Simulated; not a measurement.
Trial structure: C2H6Cl2Si (intended: SMILES [SiH3][C@@H](Cl)CCl), every atom displaced at random, sigma 0.10 A.

```xyz
11

Si     1.4525    -0.1269     0.1962
C     -0.2118     0.5031     0.3962
Cl    -0.1450     2.2053    -0.5191
C     -1.1925    -0.5044    -0.4519
Cl    -3.1387    -0.0108    -0.1954
H      1.5912    -1.4043     0.8057
H      1.9514    -0.3579    -1.1714
H      2.3470     0.6300     0.9607
H     -0.5213     0.7326     1.4189
H     -1.1676    -1.3535    -0.0097
H     -0.9652    -0.3133    -1.4302
```
Charge 0, spin multiplicity 1.

Q: Where does a relaxation with PBE0/def2-TZVP, restricted as run take it?

A: After 8 energy evaluations the energy has fallen by 40.0 kcal/mol and the intended bonds are there. The end point (C1): minimum.

Final geometry:
```xyz
11

Si     1.5216    -0.1649     0.2302
C     -0.2551     0.5033     0.2967
Cl    -0.2166     2.1385    -0.4334
C     -1.2399    -0.3920    -0.4059
Cl    -2.9339     0.1252    -0.1960
H      1.5560    -1.5074     0.8730
H      1.9369    -0.2842    -1.1889
H      2.4101     0.7671     0.9620
H     -0.5562     0.6431     1.3372
H     -1.1732    -1.4018     0.0033
H     -1.0498    -0.4269    -1.4782
```

Bonds are judged by distance (1.2 times the sum of covalent radii, 1.32 for bridging hydrogen, 1.5 where pieces are held stiffly; atoms across a flat four-ring of two O, N, S or halogen bridges, and doubly bridged s-block atoms, are not joined).
